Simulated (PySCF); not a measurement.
# Hs(106+): ionisation energy

Hs(106+) 1s2 (1S) → Hs(107+) 1s1 (2S), as a difference of total energies. Computed with PySCF 2.14 in an even-tempered Gaussian basis (15 s from 460 bohr⁻², ratio 2.2; 7 p from 700 bohr⁻², ratio 2.4; 4 d from 2100 bohr⁻², ratio 2.4; 3 f from 3100 bohr⁻², ratio 2.4; 3 g from 4700 bohr⁻², ratio 2.4), with the spin-free X2C one-electron Hamiltonian (Gaussian nucleus). Correlated levels: nothing frozen; virtual orbitals above 40 to 60 times the deepest correlated orbital energy dropped. The calculations carry no spin-orbit coupling.

```json
{"method": "UHF", "ionisation energy (eV)": "192490.1"}
{"method": "MP2 (all electrons)", "ionisation energy (eV)": "192494.0"}
{"method": "SCS-MP2 (all electrons)", "ionisation energy (eV)": "192494.7"}
{"method": "CCSD (all electrons)", "ionisation energy (eV)": "192494.0"}
```

How much does correlation contribute at MP2 (all electrons)?

192494.0 − (192490.1) = 3.9 eV, measured against UHF.

For this ion Breit and QED terms and the two-electron picture change, all absent here, outweigh the differences among the correlated methods.

With two correlated electrons CCSD is exact in that space.

For comparison: 191784 ± 12 eV (theoretical estimate listed by NIST; NIST Atomic Spectra Database, ionization energies).
